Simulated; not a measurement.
Consider the substitution at a C–C bond: `C[CH2][GeH2][Cl]` + `N[SiH](O)O` → `CN[SiH](O)O` + `[CH3][GeH2][Cl]`.

Program: an electronic-structure code. Geometries: PBE0-D4/def2-TZVP. ΔE: electronic, gas phase. CCSD(T)/CBS adds triple-zeta CCSD(T) − MP2 to the extrapolated MP2 energy (def2 sets, frozen cores). This one scheme is used for every species. DFT in def2-TZVPP. For Ge outer-core shells are correlated without core-valence functions, which leaves a few kJ/mol of doubt a bond. Scalar relativity is left out up to krypton. One conformer a species, not always the lowest.

`C[CH2][GeH2][Cl]`:

Cartesian coordinates in Å:
```
C -0.605 -1.141 0.637
C -0.726 0.068 -0.279
Ge 0.975 0.966 -0.591
Cl 1.711 1.637 1.334
H 0.058 -1.900 0.214
H -1.579 -1.609 0.801
H -0.203 -0.859 1.613
H -1.123 -0.215 -1.259
H -1.410 0.812 0.137
H 2.051 0.017 -1.144
H 0.849 2.225 -1.463
```

`N[SiH](O)O`:

Cartesian coordinates in Å:
```
N 0.968 -0.395 0.699
Si -0.148 0.489 -0.255
O -1.555 0.555 0.584
O -0.217 -0.244 -1.720
H 1.858 -0.660 0.308
H 1.059 -0.186 1.681
H 0.159 1.898 -0.565
H -1.856 -0.257 0.995
H -0.270 -1.201 -1.726
```

`CN[SiH](O)O`:

Z-matrix (Å, degrees):
```
C
N 1 1.448
H 1 1.094 2 111.4
H 1 1.096 2 112.8 3 122.1
H 1 1.092 2 109.5 3 -118.4
Si 2 1.696 1 125.4 3 140.5
H 2 1.007 1 114.4 3 -58.3
O 6 1.639 2 112.3 1 54.0
O 6 1.648 2 112.8 1 -61.9
H 6 1.483 2 105.3 1 175.8
H 8 0.959 6 116.0 2 -142.9
H 9 0.958 6 116.5 2 -53.5
```

`[CH3][GeH2][Cl]`:

Z-matrix (Å, degrees):
```
C
Ge 1 1.940
H 1 1.090 2 109.8
H 1 1.090 2 109.8 3 120.0
H 1 1.092 2 109.9 3 -120.0
Cl 2 2.165 1 107.5 3 -59.9
H 2 1.536 1 112.8 3 56.8
H 2 1.536 1 112.8 3 -176.6
```

```tsv
level	ΔE (kJ/mol)	difference from CCSD(T)/CBS
PBE-D4	29.8	-4.0
ωB97M-V	30.4	-3.4
PBE	29.3	-4.5
MP2/def2-TZVPP	35.0	1.2
SCS-MP2/def2-TZVPP	31.8	-2.0
CCSD/def2-TZVPP	31.0	-2.8
CCSD(T)/def2-TZVPP	32.0	-1.8
HF/def2-QZVPP	23.1	-10.7
MP2/def2-QZVPP	35.8	2.0
MP2/CBS(def2)	36.8	3.0
CCSD(T)/CBS	33.8	0
```

Largest T1 diagnostic among the species: 0.011.

In def2-TZVPP, CCSD(T) changes the Hartree–Fock value by +8.3 kJ/mol (the triples alone add +1.0 kJ/mol) and MP2 changes it by +11.3 kJ/mol.

CCSD(T)/CBS has its own doubt, a few kJ/mol and more with outer-core shells, so smaller differences from it don't rank the levels.

Wall times of runs on species here (8 to 12 atoms): PBE-D4/def2-TZVPP single point (4 runs), 1.9 to 2.7 s each on 2 to 4 threads; B97M-V/def2-TZVPP single point (3 runs), 6 to 11 s each on 2 to 4 threads; wB97M-V/def2-TZVPP single point (4 runs), 7 to 14 s each on 2 to 4 threads; PBE0-D4/def2-TZVP relaxation (4 runs), 16 to 46 s each on 2 to 4 threads; MP2/def2-QZVPP single point (3 runs), 21 to 25 s each on 2 to 4 threads; CCSD(T)/def2-TZVPP single point (4 runs), 2 s to 3.7 min each on 2 to 4 threads, plus one NVIDIA H100 GPU for one of the runs. They ran on AMD EPYC 7R13 or Arm Neoverse V1 (where recorded). Some hosts and some GPUs were shared with other jobs. The program was a development build.
